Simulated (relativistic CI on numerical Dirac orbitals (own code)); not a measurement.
# Bk53+: q coefficients and field-shift factors

Computed by Dirac-Coulomb-Breit CI, separate exchange-only KLI orbitals for each configuration, derivatives by finite differences, unscaled Slater integrals, QED left out (own radial code, finite nucleus).

Configurations in the expansion (outside the closed core [Ar] 3d10): 4s2 4p6 4d8, 4s2 4p6 4d7 4f, 4s2 4p5 4d9, 4s2 4p4 4d10, 4s2 4p5 4d8 4f, 4s 4p6 4d9, 4s 4p6 4d8 4f, 4p6 4d10. Levels of other configurations are missing.

With x = (α/α₀)² − 1 an excitation energy changes as ω = ω₀ + qx; K = 2q/ω₀ is the relative enhancement. Terms are leading LS components, so labels can repeat. The field-shift factor is F = δν/δ⟨r²⟩ for the transition from the lowest level.

Lowest level 4s2 4p6 4d8 3F_4.

```tsv
Level	ω₀ (cm⁻¹)	q (cm⁻¹)	F (GHz/fm²)
4s2 4p6 4d8 1D_2	41670	762.9	-1.29
4s2 4p6 4d8 1S_0	142151	7666	1.93
4s2 4p6 4d8 3F_3	574872	610000	59.9
4s2 4p6 4d8 3P_2	620558	611700	60
4s2 4p6 4d8 3P_1	641859	612600	61.7
4s2 4p6 4d8 1G_4	645464	606900	61.6
4s2 4p6 4d8 3F_2	1185421	1.222e+06	119
4s2 4p6 4d8 3P_0	1301913	1.22e+06	122
4s2 4p6 4d7 4f 3G°_4	2441848	20090	133
4s2 4p6 4d7 4f 5G°_5	2458900	27760	135
4s2 4p6 4d7 4f 3F°_3	2467502	40940	133
4s2 4p6 4d7 4f 3P°_2	2473597	24200	133
4s2 4p6 4d7 4f 3F°_2	2484834	28370	132
```

At this charge energies of transitions that change n are usually good to better than 1 %, and those within a shell (Δn = 0) to a few per cent.

Which transition from the lowest level has the largest |K|?

4s2 4p6 4d8 3F_3 at 574872 cm⁻¹, K = 2.12.
